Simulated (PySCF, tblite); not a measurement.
Isomers of C5H14N2SSi, one GFN2-xTB conformer each. Single-point energies are computed at PBE0/pcSseg-1 (PySCF, gas phase, no added dispersion term), electronic only.

Question: Rank them by PBE0/pcSseg-1 energy, lowest first (kJ/mol).
A. `[CH3:1][S:2][CH2:3][Si@@:4]1([NH2:5])[CH2:6][CH2:7][N:8]1[CH3:9]` with C1–S2–C3–Si4 177°, S2–C3–Si4–N5 60°, C3–Si4–N5–H 180° and -33°
B. `[CH3:1][S:2][C:3]1([Si:4]([CH3:5])([NH2:6])[NH2:7])[CH2:8][CH2:9]1` with C1–S2–C3–Si4 88°, S2–C3–Si4–C5 -162°, C3–Si4–N6–H 62° and -166°, C3–Si4–N7–H 78° and -58°
C. `[CH3:1][C:2]1([S:3][Si:4]([CH3:5])([NH2:6])[NH2:7])[CH2:8][CH2:9]1` with C1–C2–S3–Si4 69°, C2–S3–Si4–C5 47°, S3–Si4–N6–H 55° and -79°, S3–Si4–N7–H -178° and -41°

Answer: C (0.0), B (79.4), A (109.6).

As drawn, the lowest has a three-membered ring, which the highest lacks; the highest has a four-membered ring, which the lowest lacks. GFN2-xTB itself gives, in the same order: 0.0, 96.1, 65.0. Both levels put the same isomer lowest; measured from each level's own lowest isomer, the values differ by up to 44.6 kJ/mol (CSC[Si@@]1(N)CCN1C: 65.0 against 109.6).

Which frontier levels, dipoles and rotational constants go with these structures?

| SMILES | HOMO (eV, PBE0/pcSseg-1) | LUMO (eV) | dipole (D) | A, B, C (MHz) |
| --- | --- | --- | --- | --- |
| CC1(S[Si](C)(N)N)CC1 | -6.47 | 0.88 | 1.28 | 1897, 764.6, 753.4 |
| CSC1([Si](C)(N)N)CC1 | -6.05 | 1.05 | 0.87 | 1529, 929.6, 799.4 |
| CSC[Si@@]1(N)CCN1C | -5.92 | 0.78 | 0.68 | 1945, 683.6, 612.8 |

What happens when harmonic zero-point energies from GFN2-xTB frequencies are added?

```json
{"SMILES": "CC1(S[Si](C)(N)N)CC1", "ZPE (kJ/mol)": "495.3", "electronic (kJ/mol)": "0.0", "with ZPE (kJ/mol)": "0.0"}
{"SMILES": "CSC1([Si](C)(N)N)CC1", "ZPE (kJ/mol)": "492.4", "electronic (kJ/mol)": "79.4", "with ZPE (kJ/mol)": "76.6"}
{"SMILES": "CSC[Si@@]1(N)CCN1C", "ZPE (kJ/mol)": "495.6", "electronic (kJ/mol)": "109.6", "with ZPE (kJ/mol)": "109.8"}
```

The zero-point energies span 3.2 kJ/mol. The order is unchanged.

Wall time of the runs with 23 atoms in the input: PBE0/pcSseg-1 NMR shielding in PySCF (3 runs), 57 s to 1.9 min each. They ran on one thread of Arm Neoverse N1 or Arm Neoverse V2. The hosts were shared, so the times are rough.
